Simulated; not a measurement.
Values are calculated unless marked as measured or tabulated.
All-electron atom: Fm III in [Rn] 5f11 7p1 (not the ground configuration).

Code: a radial shooting solver on a logarithmic mesh with Libxc functionals. Model: Dirac Kohn-Sham, PBE, spin-unpolarised, spherical densities, finite nucleus; open shells fill j = l - 1/2 first; Fermi nuclear charge, rms radius 5.89 fm (estimated from 0.836 A^(1/3) + 0.57 fm).

Energy parts (hartree):
| part | energy |
|---|---|
| total | -34880.1559 |
| kinetic | 44890.5716 |
| electron-nucleus | -91990.1034 |
| Hartree | 12779.4974 |
| exchange-correlation | -560.1215 |

Orbitals (lengths in bohr, moments of r in powers of bohr; <r^-3> diverges for s and p1/2; r(90%) holds 90 % of the orbital's charge):
orbital  occ.  eigenvalue (hartree)  r(90%)  <r^-3>
1s1/2       2             -5224.249  0.0225       -
2s1/2       2             -1008.696  0.0789       -
2p1/2       2             -977.0926  0.0677       -
2p3/2       4             -762.2522  0.0828   48060
3s1/2       2             -261.7810   0.192       -
3p1/2       2             -246.9698   0.184       -
3p3/2       4             -196.3976   0.212   12370
3d3/2       4             -173.0434   0.188    2221
3d5/2       6             -163.3256   0.196    1620
4s1/2       2             -70.36367   0.400       -
4p1/2       2             -63.44191   0.400       -
4p3/2       4             -49.71367   0.454    3419
4d3/2       4             -38.77275   0.456   586.6
4d5/2       6             -36.33513   0.471   414.9
4f5/2       6             -21.91872   0.464   107.6
4f7/2       8             -21.24169   0.471   99.50
5s1/2       2             -16.76132   0.800       -
5p1/2       2             -13.89499   0.830       -
5p3/2       4             -10.33972   0.945   879.9
5d3/2       4              -6.13745    1.05   129.6
5d5/2       6              -5.61057    1.10   89.84
6s1/2       2              -2.96788    1.77       -
6p1/2       2              -2.10156    1.98       -
6p3/2       4              -1.52983    2.36   131.9
5f5/2       6              -1.01766    1.67   12.76
5f7/2       5              -0.94149    1.73   11.41
7p1/2       1              -0.49352    5.24       -
7p3/2       0              -0.42214    5.95   17.80

The highest occupied level is 7p1/2 at -13.429 eV. Summed over all electrons, <r^2> = 63.44 bohr^2, which gives a Langevin (diamagnetic) susceptibility term of -50.2 x 10^-6 cm^3/mol. The density falls to 0.001 e/bohr^3 at r = 4.41 bohr.

Run on one thread of a shared host, so times are rough (Arm Neoverse V2): 0.19 s of CPU time, 0.19 s wall, 15 iterations on 2338 mesh points.
